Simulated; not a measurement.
Species: the palladium ion Pd2+. Configuration: [Kr] 4d8 (the NIST ground configuration).

All-electron calculation, Dirac Kohn-Sham, PBEsol, spin-unpolarised, spherical densities, point nucleus; open shells fill j = l - 1/2 first. Program: a radial shooting solver on a logarithmic mesh with Libxc functionals.

Energy parts (eV):
| part | energy |
|---|---|
| total | -137237.788 |
| kinetic | 143340.448 |
| electron-nucleus | -331659.608 |
| Hartree | 54916.734 |
| exchange-correlation | -3835.362 |

Orbitals (lengths in bohr, moments of r in powers of bohr; <r^-3> diverges for s and p1/2):
| orbital | occ. | eigenvalue (eV) | <r^2> | <r^-3> |
|---|---|---|---|---|
| 1s1/2 | 2 | -24164.19 | 0.001372 | - |
| 2s1/2 | 2 | -3549.061 | 0.02252 | - |
| 2p1/2 | 2 | -3294.293 | 0.01686 | - |
| 2p3/2 | 4 | -3135.035 | 0.01819 | 3250 |
| 3s1/2 | 2 | -660.4053 | 0.1648 | - |
| 3p1/2 | 2 | -559.8690 | 0.1605 | - |
| 3p3/2 | 4 | -532.1058 | 0.1698 | 575.6 |
| 3d3/2 | 4 | -353.9547 | 0.1511 | 87.70 |
| 3d5/2 | 6 | -348.4166 | 0.1539 | 82.77 |
| 4s1/2 | 2 | -110.2689 | 1.007 | - |
| 4p1/2 | 2 | -79.0602 | 1.175 | - |
| 4p3/2 | 4 | -74.5330 | 1.247 | 93.82 |
| 4d3/2 | 4 | -27.5948 | 2.226 | 8.605 |
| 4d5/2 | 4 | -27.0668 | 2.280 | 8.032 |
| 5s1/2 | 0 | -20.1516 | 7.529 | - |
| 5p1/2 | 0 | -14.2067 | 10.75 | - |
| 5p3/2 | 0 | -13.7823 | 11.31 | 8.858 |

The highest occupied level is 4d5/2 at -27.067 eV. The density falls to 0.001 e/bohr^3 at r = 3.36 bohr. Summed over all electrons, <r^2> = 30.39 bohr^2, which gives a Langevin (diamagnetic) susceptibility term of -24.1 x 10^-6 cm^3/mol. For comparison, the ionisation energy in NIST's Atomic Spectra Database is 32.930 eV (semi-empirical). In exact Kohn-Sham theory the highest level is minus the ionisation energy, but local and semilocal functionals leave it too shallow, through self-interaction and a potential that decays too fast; potentials with the right tail come closer.

Beside tabulated values, note that spin-unpolarised runs miss the spin-polarisation part of the exchange energy of open shells.

The run behind this took 0.19 s (wall time) on one thread of Arm Neoverse N1. The host was shared, so the time is rough.
